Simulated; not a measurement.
**Molecular dynamics of BBrFH3**

input.yaml

```yaml
crystal:
  periodic: [false, false, false]
  atoms:
    - { symbol: B, position_ang: [0.010964, -0.183478, 0.048449] }
    - { symbol: F, position_ang: [0.005036, 0.14993, 1.533541] }
    - { symbol: H, position_ang: [1.064755, 0.087428, -0.45787] }
    - { symbol: H, position_ang: [-1.061113, 0.019621, -0.451286] }
    - { symbol: Br, position_ang: [0.08083, -2.311439, 0.586564] }
    - { symbol: H, position_ang: [0.044226, -1.045262, 1.662903] }
basis:
  gaussian: { orbitals: def2-SVP }
hamiltonian:
  xc: pbe0
md:
  timestep: 0.5
  n_steps: 200
  ensemble: nve
  temperature: 300.0
  initial_velocities: maxwell_boltzmann
  seed: 5892
```

Command:

```bash
$ dft run input.yaml --threads 1 --pin off --max-ram 2048MiB --backend cpu --events-out ev --progress --plain --runs-dir out
```

It starts at the highest image of a converged band, a first-order saddle point between two minima.

Output, in part (one step line in 7, the closing report, with atoms numbered from 0):

```
md step     0: t =     0.00 fs  T =   300.0 K  F+E_penalty+E_count = -73465.50714946 eV  E_kin = 0.155112 eV  conserved = -73465.35203746 eV  (24 SCF iters)
md step     7: t =     3.50 fs  T =   176.7 K  F+E_penalty+E_count = -73465.44286673 eV  E_kin = 0.091378 eV  conserved = -73465.35148858 eV  (31 SCF iters)
md step    14: t =     7.00 fs  T =   146.4 K  F+E_penalty+E_count = -73465.42741943 eV  E_kin = 0.075704 eV  conserved = -73465.35171530 eV  (31 SCF iters)
md step    21: t =    10.50 fs  T =   177.4 K  F+E_penalty+E_count = -73465.44350058 eV  E_kin = 0.091739 eV  conserved = -73465.35176189 eV  (31 SCF iters)
md step    28: t =    14.00 fs  T =   127.6 K  F+E_penalty+E_count = -73465.41755658 eV  E_kin = 0.065961 eV  conserved = -73465.35159570 eV  (30 SCF iters)
md step    35: t =    17.50 fs  T =   234.3 K  F+E_penalty+E_count = -73465.47292240 eV  E_kin = 0.121129 eV  conserved = -73465.35179292 eV  (31 SCF iters)
md step    42: t =    21.00 fs  T =   384.5 K  F+E_penalty+E_count = -73465.55042056 eV  E_kin = 0.198810 eV  conserved = -73465.35161078 eV  (31 SCF iters)
md step    49: t =    24.50 fs  T =   615.0 K  F+E_penalty+E_count = -73465.66972181 eV  E_kin = 0.317973 eV  conserved = -73465.35174878 eV  (30 SCF iters)
md step    56: t =    28.00 fs  T =   877.7 K  F+E_penalty+E_count = -73465.80567787 eV  E_kin = 0.453792 eV  conserved = -73465.35188580 eV  (30 SCF iters)
md step    63: t =    31.50 fs  T =  1095.3 K  F+E_penalty+E_count = -73465.91868257 eV  E_kin = 0.566304 eV  conserved = -73465.35237864 eV  (30 SCF iters)
md step    70: t =    35.00 fs  T =  1016.8 K  F+E_penalty+E_count = -73465.87720910 eV  E_kin = 0.525744 eV  conserved = -73465.35146519 eV  (31 SCF iters)
md step    77: t =    38.50 fs  T =  1199.0 K  F+E_penalty+E_count = -73465.97203732 eV  E_kin = 0.619930 eV  conserved = -73465.35210736 eV  (30 SCF iters)
md step    84: t =    42.00 fs  T =  1187.4 K  F+E_penalty+E_count = -73465.96531027 eV  E_kin = 0.613938 eV  conserved = -73465.35137268 eV  (30 SCF iters)
md step    91: t =    45.50 fs  T =  1279.9 K  F+E_penalty+E_count = -73466.01387990 eV  E_kin = 0.661766 eV  conserved = -73465.35211348 eV  (39 SCF iters)
md step    98: t =    49.00 fs  T =  1265.9 K  F+E_penalty+E_count = -73466.00613431 eV  E_kin = 0.654524 eV  conserved = -73465.35161030 eV  (24 SCF iters)
md step   105: t =    52.50 fs  T =  1434.5 K  F+E_penalty+E_count = -73466.09391259 eV  E_kin = 0.741678 eV  conserved = -73465.35223438 eV  (43 SCF iters)
md step   112: t =    56.00 fs  T =  1431.8 K  F+E_penalty+E_count = -73466.09212968 eV  E_kin = 0.740319 eV  conserved = -73465.35181097 eV  (29 SCF iters)
md step   119: t =    59.50 fs  T =  1443.6 K  F+E_penalty+E_count = -73466.09799100 eV  E_kin = 0.746404 eV  conserved = -73465.35158728 eV  (27 SCF iters)
md step   126: t =    63.00 fs  T =  1536.8 K  F+E_penalty+E_count = -73466.14648666 eV  E_kin = 0.794595 eV  conserved = -73465.35189211 eV  (34 SCF iters)
md step   133: t =    66.50 fs  T =  1541.8 K  F+E_penalty+E_count = -73466.14881826 eV  E_kin = 0.797158 eV  conserved = -73465.35166065 eV  (33 SCF iters)
md step   140: t =    70.00 fs  T =  1623.9 K  F+E_penalty+E_count = -73466.19191423 eV  E_kin = 0.839616 eV  conserved = -73465.35229864 eV  (35 SCF iters)
md step   147: t =    73.50 fs  T =  1547.1 K  F+E_penalty+E_count = -73466.15147208 eV  E_kin = 0.799921 eV  conserved = -73465.35155089 eV  (24 SCF iters)
md step   154: t =    77.00 fs  T =  1658.1 K  F+E_penalty+E_count = -73466.20946449 eV  E_kin = 0.857296 eV  conserved = -73465.35216800 eV  (33 SCF iters)
md step   161: t =    80.50 fs  T =  1594.9 K  F+E_penalty+E_count = -73466.17610936 eV  E_kin = 0.824610 eV  conserved = -73465.35149937 eV  (24 SCF iters)
md step   168: t =    84.00 fs  T =  1635.8 K  F+E_penalty+E_count = -73466.19755408 eV  E_kin = 0.845762 eV  conserved = -73465.35179167 eV  (33 SCF iters)
md step   175: t =    87.50 fs  T =  1635.8 K  F+E_penalty+E_count = -73466.19754100 eV  E_kin = 0.845771 eV  conserved = -73465.35176968 eV  (25 SCF iters)
md step   182: t =    91.00 fs  T =  1640.2 K  F+E_penalty+E_count = -73466.19996875 eV  E_kin = 0.848037 eV  conserved = -73465.35193179 eV  (33 SCF iters)
md step   189: t =    94.50 fs  T =  1655.9 K  F+E_penalty+E_count = -73466.20835841 eV  E_kin = 0.856162 eV  conserved = -73465.35219632 eV  (34 SCF iters)
md step   196: t =    98.00 fs  T =  1595.7 K  F+E_penalty+E_count = -73466.17658256 eV  E_kin = 0.825025 eV  conserved = -73465.35155760 eV  (25 SCF iters)
md step   200: t =   100.00 fs  T =  1634.8 K  F+E_penalty+E_count = -73466.19702426 eV  E_kin = 0.845283 eV  conserved = -73465.35174171 eV  (27 SCF iters)
Total energy: -73466.19704910 eV, -2699.8329443774 hartree
Atom 0 at     0.025303     0.875433     0.346785 Å, force    -0.761687     0.011030     0.678260 eV/Å
Atom 1 at    -0.075516     1.420290     1.554687 Å, force     0.074573    -0.156075    -0.432057 eV/Å
Atom 2 at     1.105261     0.779891    -0.131813 Å, force     0.518938     0.005823    -0.258340 eV/Å
Atom 3 at    -1.009050     0.503802    -0.175745 Å, force     0.174023     0.096694     0.013385 eV/Å
Atom 4 at     0.084595    -2.741746     0.535878 Å, force     0.897733    -0.630005     0.915206 eV/Å
Atom 5 at     1.017682    -3.410787     1.481189 Å, force    -0.903580     0.672533    -0.916454 eV/Å
Dipole moment:     0.171075    -0.222716     0.025007 e Å
```

All steps were run. The conserved energy stayed within 0.13 meV per atom of its start (net change 0.049 meV per atom), so the integration is sound. The kinetic energy rose, since the run started high on the potential surface and went downhill. It ends in pieces (BFH2 + BrH), so much of that is their flight and rotation, not heat. A run of 0.1 ps of so small a system gives no equilibrium averages. The orbitals stay closed-shell, which can raise the energy where a bond breaks towards radicals; this wasn't checked here.

Between its relaxed ends the band would form B1–Br5, F2–H6 and break B1–F2, Br5–H6. These pairs go: B1–Br5 2.20 → 3.62 Å, F2–H6 1.20 → 4.95 Å, B1–F2 1.52 → 1.33 Å, Br5–H6 1.66 → 1.49 Å. In the last frame they stand as before the step (other bonds may differ from the relaxed reactants and products). It ends as BFH2 + BrH. Pairs count as bonded within 1.25 times the sum of covalent radii (0.12 Å more for H–H).

Last frame:

```xyz
6
Properties=species:S:1:pos:R:3
B 0.025 0.875 0.347
F -0.075 1.420 1.555
H 1.105 0.780 -0.132
H -1.009 0.504 -0.176
Br 0.085 -2.742 0.536
H 1.018 -3.411 1.481
```

Time of the run: 9.1 min on 1 thread of Arm Neoverse V1 (shared host), peak memory 0.16 GiB.
